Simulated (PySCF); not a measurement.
CaCl2, triplet, geometry from GFN2-xTB (such geometries of metal compounds can be far from the true shape) (a higher spin typed on purpose: for a closed-shell molecule this is an excited state), atoms displaced at random by about 0.08 Å a coordinate.

Input for PySCF:
```python
from pyscf import gto, scf

mol = gto.Mole()
mol.atom = '''
    Ca    0.97189706   -1.07833613    0.55394944
    Cl    0.22638062    0.80122287   -1.23225008
    Cl   -1.45742634    0.30447410    0.49097367
'''
mol.basis = '6-31g'
mol.spin = 2
mol.verbose = 3
mol.build()

mf = scf.UHF(mol)
mf.kernel()
g = mf.nuc_grad_method()
grad = g.kernel()
```

**Question.** What does this run give for the Mulliken (on the basis functions themselves) charges in atom order, <S^2>, HOMO energy, nuclear repulsion energy, number of basis functions, total energy?

**Answer.** 
```
Item                                                                                         Value
------------------------------------------------------------------  ------------------------------
Mulliken (on the basis functions themselves) charges in atom order  Ca1 0.86, Cl2 -0.46, Cl3 -0.40
<S^2>                                                                                        2.009
HOMO energy                                                                               -6.49 eV
nuclear repulsion energy                                                               193.2042 Eh
number of basis functions                                                                       43
total energy                                                                         -1595.6945 Eh
```

These values belong to the state on which the SCF converged, which isn't shown to be the lowest.
